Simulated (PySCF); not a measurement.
**Static response to an electric field**

Species: C7H8.
Geometry (PBE0-D3(BJ)/def2-SVP, Å), atoms numbered from 1 in this order:
```
atom  x, y, z in Å
C1     2.5332   -0.9694    0.6006
C2     1.3736   -0.7295    0.8597
C3    -0.0239   -0.4398    1.1377
C4    -1.1107   -0.9843    0.1512
C5    -1.5934    0.4418   -0.0764
C6    -0.4745    1.2874   -0.5946
C7    -0.5311    0.9830    0.8657
H8     3.5625   -1.1837    0.3824
H9    -0.2626   -0.7488    2.1670
H10   -1.8394   -1.6219    0.6696
H11   -0.7337   -1.5172   -0.7352
H12   -2.6390    0.7456   -0.1654
H13   -0.7456    2.3115   -0.8631
H14    0.3135    0.8472   -1.2168
H15   -0.6067    1.7635    1.6263
```

Level: CAM-B3LYP/def2-SVPD (PySCF), static field, nuclei fixed, core orbitals frozen in the response. The polarisability tensor in these axes (au):

```
x   90.28 -6.51  0.47
y   -6.51 69.80 -2.02
z    0.47 -2.02 64.37
```

Problem. What are the eigenvalues, a third of the trace, and Δα (Δα² = ½Σ(αi − αj)² over the three pairs)?

Solution. Principal values 63.58, 68.66 and 92.21 au; mean 74.81 au = 11.09 Å³ = 12.34 × 10⁻⁴⁰ C²·m²/J; Δα = 26.46 au (35 % of the mean).

Problem. What is the dipole moment, and where does it point?

Solution. (-0.91, 0.28, 0.09) D, 0.96 D in size, pointing from the negative to the positive side. Measured along this direction, the outermost atoms are H8 at the negative end and H12 at the positive end.

Problem. Along which axes do the principal values lie, and how far do the nuclei extend along each?

Solution. Largest value along (0.96, -0.28, 0.04), where the nuclei span 6.51 Å; middle along (0.27, 0.88, -0.39), 4.36 Å; least along (0.08, 0.38, 0.92), 3.43 Å. The response follows the extents in order.

Problem. What depolarisation ratio follows for Rayleigh scattering of linearly polarised light, taking the static tensor?

Solution. ρ = 3Δα²/(45ᾱ² + 4Δα²) = 2100.3/(251877 + 2800.4) = 0.00825.

Problem. In TDDFT the mean static polarisability is Σ f/ω² over all singlet excitations (ω in hartree). How much of it do the 6 lowest give? Their energies (eV) and oscillator strengths: 6.39, 0.0001; 6.64, 0.0043; 6.65, 0.0007; 7.43, 0.0095; 7.56, 0.0536; 7.59, 0.0299.

Solution. They add up to 1.29 au, 1.7 % of the 74.81 au; the largest single term is 0.69 au, from the state at 7.56 eV. Terms in order: 0.00, 0.07, 0.01, 0.13, 0.69, 0.38 au. Higher excitations give the rest. The strengths listed sum to 0.098.

Isolated species at its PBE0-D3(BJ)/def2-SVP geometry, gas phase.

Timing: the TDDFT CAM-B3LYP/def2-SVPD run behind this (15 atoms in its input) needed 85 s on one thread (processor not recorded).
